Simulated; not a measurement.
`[OH][Sn]([F])([F])[F]` + dimethylamine → `C[N](C)[Sn]([F])([F])[F]` + H₂O at 700 K and 1 bar (ligand exchange at the Sn–O bond).

Calculated with an electronic-structure code (gas phase, PBE0-D4/def2-TZVP geometries, no zero-point term in ΔE). CCSD(T)/CBS is the MP2 limit (def2-TZVPP, def2-QZVPP) plus CCSD(T) − MP2 in def2-TZVPP, frozen cores. This one scheme is used for every species. def2 core potentials past Kr. For Sn outer-core shells are correlated without core-valence functions, which leaves a few kJ/mol of doubt a bond. Each species was taken in one conformer, which may not be the lowest.

```
                   species  CCSD(T)/CBS energy (Eh)  H − E (kJ/mol)  S (J/(mol·K))
   `[OH][Sn]([F])([F])[F]`               -589.29279           115.9          455.8
                     `CNC`               -135.00321           296.9          352.4
`C[N](C)[Sn]([F])([F])[F]`               -647.91583           333.0          578.8
                       H₂O                -76.37941            80.5          218.4
```

H − E and S are ideal-gas, rigid-rotor, harmonic terms from PBE0-D4/def2-TZVP, for one conformer and one mirror image of each species. 1 Eh = 2625.50 kJ/mol, R = 8.31446 J/(mol·K).

By hand: ΔE, ΔH, ΔS and ΔG.

ΔE = (-647.91583) + (-76.37941) − (-589.29279) − (-135.00321) = 0.00076 Eh = 2.0 kJ/mol. Δ(H − E) = 333.0 + 80.5 − 115.9 − 296.9 = 0.7, so ΔH = 2.7 kJ/mol. ΔS = 578.8 + 218.4 − 455.8 − 352.4 = -11.0 J/(mol·K). ΔG = 2.7 − 700 × (-11.0)/1000 = 10.4 kJ/mol.

By hand: the equilibrium constant, and the temperature at which ΔG would vanish if ΔH and ΔS stayed fixed.

log₁₀ K = −ΔG/(RT ln 10) = -0.8. ΔH and −TΔS have one sign here, so there is no such temperature.

TΔS isn't small against ΔH here. A doubt of 5 kJ/mol in ΔE shifts log₁₀ K by 0.4 here. Other conformers and mirror images would add mixing entropy, several J/(mol·K) or more a flexible species. Modes under 60 cm⁻¹, often nearly free rotors, make the harmonic entropy too high. These are equilibria of isolated gas molecules and say nothing of rates. Largest T1 diagnostic: 0.015 (customary marks: 0.02 for closed shells, 0.045 for open ones).

ΔS is within the doubt of such terms, so its sign, and with it that verdict, could turn.

Wall-clock times of runs on species here (3 to 13 atoms): CCSD(T)/def2-QZVPP single point, 1.4 s on 2 threads; MP2/def2-QZVPP single point (3 runs), 9 to 14 s each on 2 to 4 threads, plus one NVIDIA H100 GPU for one of the runs; PBE0-D4/def2-TZVP relaxation (4 runs), 0.8 to 41 s each on 2 to 4 threads, plus one NVIDIA H100 GPU for one of the runs; PBE0-D4/def2-TZVP vibrational analysis (4 runs), 0.8 s to 1.9 min each on 2 to 4 threads, plus one NVIDIA H100 GPU for one of the runs. They ran on AMD EPYC 7R13 or Arm Neoverse V1 (where recorded). Some hosts and some GPUs were shared, so the times are rough. The program was a development build.
